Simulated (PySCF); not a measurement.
## 29Si chemical shifts

One averaged value for each set of equivalent atoms, no solvent, single conformer, no relativistic terms. GFN2-xTB structure; shielding tensors at PBE0/pcSseg-1 (GIAO); PySCF 2.14.0 with density-fitted response routines.

Shieldings were converted by a linear fit to measured shifts: 29Si: δ = 279.94 − 0.822σ (rms 8.9 ppm, 72 shifts, 25.8 ppm with the 6 outliers that the fit left out vs TMS, solution or neat liquid). Occasional misses reach two or three times the rms, and more in compound classes unlike the fitted ones.

Question: Give the 29Si shifts of `CCOC1(C(F)F)C[SiH2]C1`, `O=C1OCC=C1[SiH2][SiH2]F`.

Answer: 
| compound | environment | δ (ppm) |
| --- | --- | --- |
| CCOC1(C(F)F)C[SiH2]C1 | silicon bonded to 2 C, 2 H, in a 4-membered ring | -54.8 |
| [O:1]=[C:2]1[O:3][CH2:4][CH:5]=[C:6]1[SiH2:7][SiH2:8][F:9] | Si8: silicon bonded to F, Si, 2 H | -16.7 |
| [O:1]=[C:2]1[O:3][CH2:4][CH:5]=[C:6]1[SiH2:7][SiH2:8][F:9] | Si7: silicon bonded to C, Si, 2 H | -88.7 |

Question: Match the shifts -5.9, -31.8, -47.3, -61.5, -104.4 ppm to `C=C(C#N)C[SiH2]C(C)=O`, `C#C[C@@](C)([SiH2]C)C(=C)C`, `CO[C@@H]1C[Si@H]1C`, `CC(C)[C@@H]([SiH3])C(=O)C(F)F`, `C[C@@H]1CCO[SiH2]1`.

Answer: -5.9: C[C@@H]1CCO[SiH2]1 (silicon bonded to C, O, 2 H, in a 5-membered ring); -31.8: C#C[C@@](C)([SiH2]C)C(=C)C (silicon bonded to 2 C, 2 H); -47.3: CC(C)[C@@H]([SiH3])C(=O)C(F)F (silicon bonded to C, 3 H); -61.5: C=C(C#N)C[SiH2]C(C)=O (silicon bonded to 2 C, 2 H); -104.4: CO[C@@H]1C[Si@H]1C (silicon bonded to 3 C, H, in a 3-membered ring).

Run times: 7 timed runs behind this (PBE0/pcSseg-1 NMR shielding; inputs of 16 to 23 atoms) needed 12 s to 2.4 min of wall time each (median 63 s), on one thread of various AMD EPYC, Arm Neoverse and Intel Xeon processors. The hosts were shared with other jobs.
